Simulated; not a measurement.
Coupled-cluster diagnostics for TaS(NMe2)3 (C₆H₁₈N₃STa).

Geometry of the singlet (PBE-D4/def2-SVP):

```xyz
29

Ta    0.517   -0.553   -0.481
S     1.796   -1.920   -1.653
N     0.756    1.345   -1.076
C     0.465    2.456   -0.186
C     1.294    1.775   -2.359
H     1.377    3.061    0.033
H     0.064    2.102    0.786
H    -0.292    3.148   -0.629
H     1.518    0.900   -2.998
H     0.571    2.430   -2.900
H     2.237    2.358   -2.228
N     0.968   -0.646    1.469
C    -0.004   -0.289    2.488
C     2.223   -1.126    2.029
H    -0.254   -1.158    3.143
H    -0.953    0.064    2.035
H     0.376    0.526    3.150
H     2.928   -1.404    1.223
H     2.707   -0.346    2.664
H     2.064   -2.025    2.673
N    -1.420   -1.025   -0.683
C    -1.936   -2.322   -1.096
C    -2.466   -0.038   -0.485
H    -2.622   -2.747   -0.324
H    -1.108   -3.038   -1.257
H    -2.515   -2.245   -2.047
H    -2.047    0.942   -0.177
H    -3.055    0.133   -1.419
H    -3.188   -0.358    0.305
```

In the def2 sets Ta takes a core potential; there is no spin–orbit coupling. Correlated methods freeze 14 core orbitals; core or outer-core shells of Ta are correlated, in sets that lack core-valence functions.

Estimate the CCSD(T) correlation energy, the shares of MP2 and (T), T1 and the reference's ⟨S²⟩ for: charge 0, singlet, own geometry in def2-SVP; and the rough time on 2 threads of AMD EPYC 7R13 on a shared host and a share (18 GiB) of an NVIDIA H100 80GB HBM3.


```csv
state,basis,correlation (eV),MP2 share (%),(T) share (%),T1,⟨S²⟩ (pure),wall time
"charge 0, singlet, own geometry",def2-SVP,-54.253,91.8,3.8,0.018,0.00 (0.00),15 s
```
Customary marks for T1 are 0.02 (closed shells), 0.045 (open shells) and about 0.05 (3d metals). T1 stays under 0.02 throughout.
